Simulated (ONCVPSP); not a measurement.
## What the settings do to the ONCV potential of protactinium

Base potential:

- Element: Pa
- Generator: ONCVPSP 4.0.1
- Type: optimised norm-conserving Vanderbilt (ONCV)
- Functional: PBEsol
- Relativity: fully relativistic
- Frozen core: [Xe] 4f14 5d10
- Valence charge: 13
- Reference configuration: 5f1 6s2 6p6 6d2 7s2
- Partial waves: 6s+7s: rc 2.55 bohr, ncon 4, nbas 8, qcut 4.8 1/bohr, 2 projectors; 6p: rc 2.85 bohr, ncon 3, nbas 6, qcut 5.8 1/bohr, 3 projectors, debl 1.5 Ha; 6d: rc 3.65 bohr, ncon 5, nbas 9, qcut 4.1 1/bohr, 2 projectors, debl 0.4 Ha; 5f: rc 1.85 bohr, ncon 4, nbas 9, qcut 10.5 1/bohr, 2 projectors, debl 1 Ha
- Local potential: polynomial inside 1.20 bohr (lpopt 5, dvloc0 0 Ha)
- Core correction: none

Open shells are filled in proportion to 2j + 1.

Cutoffs, loose and tight: the cutoffs (Ha) at which the residual kinetic energy of the hardest occupied pseudo-wave falls to 1 and 0.1 mHa per electron. They do not see the model core or the augmentation charge, which bear on the density cutoff. Test errors are all-electron minus pseudo excitation energies from the reference, over the configurations 5f2 6s2 6p6 6d1 7s2; 5f2 6s2 6p6 6d1 7s1; 5f2 6s2 6p6 6d1 7s0; 5f2 6s2 6p6 6d0 7s2. A dash means not determined; rows that change the core or the reference have their own tests.

A true bound ghost makes a file unfit for plane-wave use even where its test errors are small: the radial tests pick states by their node count and pass the ghost by.

| change | outcome | cutoff, loose | cutoff, tight | bound ghosts | GHOST(+) flags above zero | largest test error (meV) |
| --- | --- | --- | --- | --- | --- | --- |
| base | generated | 38 Ha | 43 Ha | s | p3/2, d5/2, p1/2, d3/2 | +61 |
| d: qcut 3.4 | generated | 38 Ha | 43 Ha | s | p3/2, d5/2, p1/2, d3/2 | +52 |
| scalar-relativistic | generated | 38 Ha | 43 Ha | s | p, d | -66 |
| s: qcut 5.4; p: qcut 6.5; d: qcut 4.6; f: qcut 11.8 | generated | 42 Ha | 48 Ha | s | p3/2, d5/2, p1/2, d3/2 | +39 |
| p: nproj 1 | generated | 38 Ha | 43 Ha | s, p3/2, p1/2 | d5/2, d3/2 | -52 |
| local potential polynomial inside 1.25 bohr (lpopt 5, dvloc0 1 Ha) | generated | 38 Ha | 43 Ha | s | p3/2, d5/2, p1/2, d3/2 | +59 |
| s: rc 2.72 | generated | 38 Ha | 43 Ha | s | p3/2, d5/2, p1/2, d3/2 | +66 |
| p: rc 1.9 | generated | 38 Ha | 43 Ha | s | p3/2, d5/2, p1/2, d3/2 | +47 |
| core correction polynomial model core, fcfact 0.25 | generated | 38 Ha | 43 Ha | s | p3/2, d5/2, p1/2, d3/2 | -75 |
| s: qcut 3.4 | generated | 38 Ha | 43 Ha | s | p3/2, d5/2, p1/2, d3/2 | +82 |
| local potential polynomial inside 1.20 bohr (lpopt 5, dvloc0 7 Ha) | generated | 38 Ha | 43 Ha | s | p3/2, p1/2 | +44 |

Time and hardware: 11 timed runs behind this took 6.4 to 11 s of wall time each (median 10 s), on one thread (processor not recorded).
